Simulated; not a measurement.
The numbers below are computed, except where a source is named.
Species: a nucleus of charge 83.5 with 81 electrons. Configuration: [Hg] 6p1.

Level of theory: scalar-relativistic Kohn-Sham, PBE, spin-polarised, spherical densities, point nucleus; open shells are filled with parallel spins first (spin-orbit coupling, left out, can overturn this in heavy ions) (a radial shooting solver on a logarithmic mesh with Libxc functionals).

Energy parts (eV):
| part | energy |
|---|---|
| total | -594807.93 |
| kinetic | 676208.77 |
| electron-nucleus | -1486183.05 |
| Hartree | 225996.65 |
| exchange-correlation | -10830.30 |

Orbitals (lengths in bohr, moments of r in powers of bohr; r(max) is where P^2 peaks; r(90%) holds 90 % of the orbital's charge):
orbital  occ.  eigenvalue (eV)  r(90%)   <1/r>      <r^2>    r(max)
1s up       1        -92006.64  0.0287   104.4  0.0003405  0.009561
1s down     1        -92006.62  0.0287   104.4  0.0003405  0.009561
2s up       1        -16587.12   0.103   24.52   0.005154   0.05569
2s down     1        -16587.11   0.103   24.52   0.005154   0.05569
2p up       3        -14168.18  0.0981   21.38   0.004422   0.04656
2p down     3        -14168.17  0.0981   21.38   0.004422   0.04656
3s up       1        -4032.499   0.250   9.082    0.03311    0.1571
3s down     1        -4032.488   0.250   9.082    0.03311    0.1571
3p up       3        -3342.870   0.258   8.175    0.03448    0.1577
3p down     3        -3342.858   0.258   8.175    0.03448    0.1577
3d up       5        -2656.803   0.242   7.661    0.02858    0.1285
3d down     5        -2656.792   0.242   7.661    0.02858    0.1285
4s up       1        -949.6410   0.535   3.920     0.1573    0.3526
4s down     1        -949.6225   0.535   3.920     0.1573    0.3526
4p up       3        -723.7796   0.577   3.513     0.1808    0.3728
4p down     3        -723.7598   0.577   3.513     0.1808    0.3728
4d up       5        -467.6176   0.622   3.162     0.2018    0.3781
4d down     5        -467.5951   0.622   3.162     0.2018    0.3781
5s up       1        -187.9493    1.17   1.669     0.7524    0.7615
5s down     1        -187.8942    1.16   1.669     0.7523    0.7616
4f up       7        -185.9877   0.687   2.780     0.2254    0.3383
4f down     7        -185.9619   0.687   2.780     0.2254    0.3383
5p up       3        -124.1290    1.34   1.432     0.9824    0.8497
5p down     3        -124.0694    1.34   1.432     0.9813    0.8497
5d up       5         -53.1622    1.79   1.096      1.645     1.014
5d down     5         -52.9838    1.78   1.100      1.629     1.013
6s up       1         -37.3705    2.86  0.6422      4.458     1.791
6s down     1         -36.5781    2.85  0.6463      4.427     1.780
6p up       1         -24.8399    3.58  0.5092      6.882     2.194
6p down     0         -23.9340    3.58  0.5095      6.898     2.187

The highest occupied level is 6p up at -24.840 eV. Spin moment in Bohr magnetons: 1.

Time and hardware: the calculation behind this took 0.52 s on one thread (processor not recorded).
